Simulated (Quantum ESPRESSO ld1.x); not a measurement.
Species: Cm II. Configuration: [Rn] 5f7 7s1.75 6d0.25 (fractional occupations, a model configuration). Method: Dirac Kohn-Sham, PW91, spin-unpolarised, spherical densities, point nucleus; open shells are shared between the two j in proportion to 2j + 1; computed with ld1.x of Quantum ESPRESSO 7.5.

Unscreened Slater integrals over Kohn-Sham orbitals (cm^-1). Large and small components are both included. Empty in this configuration: 6f5/2, 6f7/2, 7d3/2, 7d5/2, 7p3/2.

\begin{tabular}{lr}
integral & value \\ \hline
F0(6f7/2,6f7/2) & 19168 \\
F2(6f7/2,6f7/2) & 9741.1 \\
F4(6f7/2,6f7/2) & 6262.0 \\
F6(6f7/2,6f7/2) & 4550.1 \\
F0(6f7/2,6f5/2) & 19245 \\
F2(6f7/2,6f5/2) & 9779.5 \\
F4(6f7/2,6f5/2) & 6286.1 \\
G2(6f7/2,6f5/2) & 9779.0 \\
G4(6f7/2,6f5/2) & 6285.9 \\
G6(6f7/2,6f5/2) & 4567.7 \\
F0(6f7/2,7d5/2) & 21420 \\
F2(6f7/2,7d5/2) & 10853 \\
F4(6f7/2,7d5/2) & 7077.0 \\
G1(6f7/2,7d5/2) & 13013 \\
G3(6f7/2,7d5/2) & 8226.1 \\
G5(6f7/2,7d5/2) & 5861.0 \\
F0(6f7/2,7d3/2) & 21696 \\
F2(6f7/2,7d3/2) & 10962 \\
G3(6f7/2,7d3/2) & 8289.5 \\
G5(6f7/2,7d3/2) & 5898.6 \\
F0(6f7/2,7p3/2) & 24260 \\
F2(6f7/2,7p3/2) & 9348.8 \\
G2(6f7/2,7p3/2) & 6775.0 \\
G4(6f7/2,7p3/2) & 4529.0 \\
F0(6f5/2,6f5/2) & 19324 \\
F2(6f5/2,6f5/2) & 9819.4 \\
F4(6f5/2,6f5/2) & 6311.2 \\
F0(6f5/2,7d5/2) & 21526 \\
F2(6f5/2,7d5/2) & 10923 \\
F4(6f5/2,7d5/2) & 7126.3 \\
G1(6f5/2,7d5/2) & 13081 \\
G3(6f5/2,7d5/2) & 8282.6 \\
G5(6f5/2,7d5/2) & 5903.4 \\
F0(6f5/2,7d3/2) & 21807 \\
F2(6f5/2,7d3/2) & 11040 \\
G1(6f5/2,7d3/2) & 13253 \\
G3(6f5/2,7d3/2) & 8355.5 \\
F0(6f5/2,7p3/2) & 24432 \\
F2(6f5/2,7p3/2) & 9494.1 \\
G2(6f5/2,7p3/2) & 6938.5 \\
G4(6f5/2,7p3/2) & 4637.4 \\
F0(7d5/2,7d5/2) & 24643 \\
F2(7d5/2,7d5/2) & 13154 \\
F4(7d5/2,7d5/2) & 8950.9 \\
F0(7d5/2,7d3/2) & 25039 \\
F2(7d5/2,7d3/2) & 13408 \\
G2(7d5/2,7d3/2) & 13368 \\
G4(7d5/2,7d3/2) & 9107.5 \\
F0(7d5/2,7p3/2) & 29057 \\
F2(7d5/2,7p3/2) & 12150 \\
G1(7d5/2,7p3/2) & 9046.7 \\
G3(7d5/2,7p3/2) & 6189.6 \\
F0(7d3/2,7d3/2) & 25462 \\
F2(7d3/2,7d3/2) & 13716 \\
F0(7d3/2,7p3/2) & 29781 \\
F2(7d3/2,7p3/2) & 12917 \\
G1(7d3/2,7p3/2) & 10707 \\
G3(7d3/2,7p3/2) & 7143.8 \\
F0(7p3/2,7p3/2) & 40074 \\
F2(7p3/2,7p3/2) & 22015 \\
\end{tabular}

The calculation behind this needed 2.7 s on one thread (processor not recorded).
